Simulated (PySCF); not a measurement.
B2H6, neutral, multiplicity 1. Atoms are numbered in the order given.

```xyz
8

B      0.0000     0.0000     0.8735
B      0.0000     0.0000    -0.8735
H      0.9821     0.0000     0.0000
H      0.0000     1.0401     1.4532
H      0.0000    -1.0401     1.4532
H     -0.9821     0.0000     0.0000
H      0.0000     1.0401    -1.4532
H      0.0000    -1.0401    -1.4532
```

Geometry: PBE0-D3(BJ)/def2-TZVP. The isomer is the one that the SMILES or the coordinates give; other isomers of the formula were not compared.

Calculation: PySCF with HF/pcSseg-2.

GIAO shieldings, no solvent; atoms alike by connectivity are averaged. δ = σ(ref) − σ: ¹¹B against BF3 (σ = 104.0 ppm); ¹H against TMS (σ = 31.98 ppm), references at their B3LYP-D3(BJ)/def2-TZVP geometries, non-relativistic.

```json
[
 {"atoms": "B1, B2", "nucleus": "¹¹B", "count": "2", "δ (ppm)": "4.9"},
 {"atoms": "H4, H5, H7, H8", "nucleus": "¹H", "count": "4", "δ (ppm)": "?"},
 {"atoms": "H3, H6", "nucleus": "¹H", "count": "2", "δ (ppm)": "-0.81"}
]
```

**Question.** Complete the blanks. (The exact figures need the calculation; the answer reports its results.)

**Answer.** 
- H4, H5, H7, H8, δ (ppm): 4.05
